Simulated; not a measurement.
Ir47+, 30 electrons, occupied as [Ar] 3d10 4s2. Calculated with a radial shooting solver on a logarithmic mesh with Libxc functionals: non-relativistic Kohn-Sham, PBE, spin-polarised, spherical densities, point nucleus; relativity is left out, which matters for an element this heavy.

Normalised radial functions P(r) = r R(r), r in bohr:

r,3d,4s
0.0007354,0.0000,0.0882
0.0009349,0.0000,0.1104
0.001188,0.0000,0.1376
0.001511,0.0001,0.1704
0.001921,0.0002,0.2097
0.002442,0.0003,0.2555
0.003104,0.0006,0.3076
0.003946,0.0013,0.3644
0.004976,0.0025,0.4206
0.006326,0.0049,0.4740
0.008042,0.0097,0.5131
0.01022,0.0189,0.5234
0.013,0.0362,0.4865
0.01652,0.0682,0.3817
0.021,0.1254,0.1926
0.0267,0.2242,-0.0818
0.03394,0.3868,-0.4096
0.04315,0.6383,-0.7104
0.05485,0.9968,-0.8530
0.06973,1.4541,-0.6931
0.08864,1.9506,-0.1669
0.1127,2.3610,0.5845
0.1433,2.5198,1.1618
0.1821,2.3030,1.0727
0.2297,1.7604,0.1817
0.292,1.0554,-1.1158
0.3712,0.4696,-1.9061
0.4718,0.1430,-1.6901
0.5998,0.0269,-0.8976
0.7625,0.0027,-0.2761
0.9694,0.0001,-0.0445
1.232,0.0000,-0.0033

3d: eigenvalue -4344.8 eV, 0 radial nodes, <r> = 0.170 bohr, 90 % of the charge inside 0.261 bohr. 4s: eigenvalue -2465.1 eV, 3 radial nodes at r = 0.0250, 0.0938, 0.238 bohr, <r> = 0.397 bohr, 90 % of the charge inside 0.559 bohr.

Run time: the calculation behind this took 0.22 s (wall time) on one thread (processor not recorded).
